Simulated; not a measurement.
Species: Fr71+. Configuration: [Ne] 3s2 3p4. Calculated with a radial shooting solver on a logarithmic mesh with Libxc functionals: scalar-relativistic Kohn-Sham, LDA (Slater exchange, Perdew-Wang correlation), spin-polarised, spherical densities, finite nucleus; open shells are filled with parallel spins first (spin-orbit coupling, left out, can overturn this in heavy ions); Fermi nuclear charge, rms radius 5.6951 fm.

Unscreened Slater integrals over Kohn-Sham orbitals (cm^-1). They are taken over the spin-up orbitals.

| integral | value |
|---|---|
| F0(3p,3p) | 1314000 |
| F2(3p,3p) | 653570 |
| F0(3p,3s) | 1310900 |
| G1(3p,3s) | 850660 |
| F0(3p,2p) | 1739800 |
| F2(3p,2p) | 453100 |
| G0(3p,2p) | 183380 |
| G2(3p,2p) | 203220 |
| F0(3s,3s) | 1311200 |
| F0(3s,2p) | 1711200 |
| G1(3s,2p) | 182690 |
| F0(2p,2p) | 3539200 |
| F2(2p,2p) | 1666800 |

Derived for the open shells (J is the average intra-shell exchange parameter used in DFT+U). 3p: J = F2/5 = 130700 cm^-1.

Timing: the run behind this needed 0.16 s of wall time on one thread (processor not recorded).
